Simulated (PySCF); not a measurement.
Work out the structure from these simulated measurements.

Elements present: Al, C, F, H and N. Monoisotopic mass: 163.0189 u.

* Dipole: 8.67 D [B3LYP/def2-SVPD]
* 13C NMR: chemical shifts (computed TMS as zero) by class: 155.5 (2 C), 148.3 (1 C), 131.3 (2 C) ppm [GIAO B3LYP/pcSseg-1 (pcSseg-2 on Al)]
* UV, first state: lowest singlet excitation: 5.46 eV (227 nm, f = 0.060) [TDDFT B3LYP/def2-SVPD]
* Polarisability: 81.3 au [B3LYP/def2-SVPD]
* XPS: C1s 292.0 (×2), C1s 292.3, C1s 292.8 (×2), N1s 406.9, F1s 691.0 (×3), Al1s 1567.5 eV [ΔSCF SCAN, pcX-2 on the ionised atom, pcseg-1 elsewhere, spin-free X2C]
* UV, strongest line: among the 15 lowest singlet transitions: S13 at 7.38 eV (168 nm, f = 0.583) [TDDFT B3LYP/def2-SVPD]
* Rotational structure: rotational constants A, B, C: 2.126, 0.745, 0.656 GHz [PBE0-D3(BJ)/def2-SVP]

Electronic properties: PySCF, gas phase, density fitting. Levels stand in brackets. The structure is a single PBE0-D3(BJ)/def2-SVP conformer in the gas phase; no vibrational or solvent corrections. Each NMR value is the plain mean over a class of atoms that symmetry, rotation or inversion makes alike.

Question: Which formula fits the mass and the elements?

Answer: C5H5AlF3N (calculated 163.0189). No other formula that holds each of these elements comes within 0.0003 u with a fitting electron parity and a possible valence count.

Question: Give a SMILES that accounts for the data.

Answer: 5 carbons fall into 3 classes; from least to most shielded: carbon bonded to C, N and H (155.5 ppm, 2 C), carbon bonded to 2 C and H (148.3 ppm), carbon bonded to 2 C and H (131.3 ppm, 2 C). The core levels belong to: C1s 292.0 eV, carbon bonded to 2 C and H; C1s 292.3 eV, carbon bonded to 2 C and H; C1s 292.8 eV, carbon bonded to C, N and H; N1s 406.9 eV, nitrogen bonded to Al and 2 C; F1s 691.0 eV, fluorine bonded to Al; Al1s 1567.5 eV, aluminium bonded to 3 F and N. One atom of each topological class was ionised and stands for its class. The hole state at 292.3 eV has ⟨S²⟩ = 0.83 against 0.75, so that value is less sure. The optimised geometry has point group Cs and is an asymmetric top. Structure: `[F][Al]([F])([F])<-[n]1ccccc1` (Al(py)F3). The assignments are read from this structure; whether some other isomer fits the data as well wasn't checked.

Run times: 4 timed runs behind this (inputs of 15 atoms) needed 34 s to 3 min of wall time each, on one thread of Arm Neoverse V1. For example: B3LYP/pcSseg-1 Al:pcSseg-2 NMR shielding, 34 s; TDDFT B3LYP/def2-SVPD, 82 s; PBE0-D3(BJ)/def2-SVP geometry optimisation, 3 min. Each time covers all that its run computed. The hosts were shared, so the times are rough.
